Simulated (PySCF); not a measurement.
(Me2Al-mu-Me)2, C6H18Al2.
Cartesian coordinates in Å at the PBE0-D3(BJ)/def2-SVP level; atoms count from 1:
```
atom  x, y, z in Å
Al1   -0.0236   -1.1393    0.6147
C2    -1.6467   -1.9639    1.3415
C3     1.7511   -1.9703    0.7343
C4     0.0398    0.8077    1.4944
Al5    0.0279    1.1421   -0.6199
C6    -1.5517    2.2596   -0.9313
C7     1.8360    1.6362   -1.2023
C8    -0.4879   -0.7638   -1.4406
H9    -2.5470   -1.3533    1.1610
H10   -1.5714   -2.1215    2.4308
H11   -1.8280   -2.9549    0.8915
H12    2.5326   -1.3806    0.2268
H13    2.0708   -2.0929    1.7836
H14    1.7603   -2.9775    0.2838
H15   -0.9575    1.0277    1.9049
H16    0.6032    0.2611    2.2744
H17    0.5970    1.7633    1.4650
H18   -1.4375    3.2557   -0.4708
H19   -2.4709    1.8118   -0.5186
H20   -1.7243    2.4281   -2.0079
H21    2.1580    2.5970   -0.7652
H22    2.5918    0.8834   -0.9226
H23    1.8915    1.7566   -2.2982
H24   -0.0533   -0.3096   -2.3512
H25   -1.5795   -0.7925   -1.5781
H26   -0.1220   -1.8043   -1.5301
```

Lines to be assigned: C 1s: 289.29 (area 4), 290.20 (area 2) eV; Al 1s: 1565.67 eV.

Computed with PySCF 2.14.0, delta-SCF UKS SCAN, pcX-2 on the ionised atom, pcseg-1 elsewhere, spin-free X2C. Geometry: PBE0-D3(BJ)/def2-SVP; no solvent, vibrations or thermal averaging.

(1) Assign the C 1s lines to atoms.

Answers

(1) 289.29 eV: C2/C3/C6/C7 (carbon bonded to Al and 3 H); 290.20 eV: C4/C8 (carbon bonded to 2 Al and 3 H). Lowest listed C 1s: C2/C3/C6/C7, bonded to 3 H and Al. Highest, 0.91 eV above it: C4/C8, bonded to 3 H and 2 Al.

Bonded neighbours of each site: Al1/Al5: 4 C; C2/C3/C6/C7: 3 H and Al; C4/C8: 3 H and 2 Al.

Question: Which effective nuclear charge Zeff reproduces each element's mean 1s value in the hydrogen-like formula E = 13.606 eV × Zeff²?

Answer: C (Z = 6): mean 289.6 eV, Zeff = 4.61, Z − Zeff = 1.39; Al (Z = 13): mean 1565.7 eV, Zeff = 10.73, Z − Zeff = 2.27. Means run over the listed sites, weighted by atom count.

Topologically equivalent atoms share the value of their first member; where this conformer doesn't relate them by symmetry, their own values could differ.

Time and hardware: the PySCF run behind this (26 atoms in its input) took 51 s of wall time on 2 threads of Intel Xeon Platinum 8488C, with a peak memory of 1.2 GiB. The host was shared with other jobs, which can slow a run.
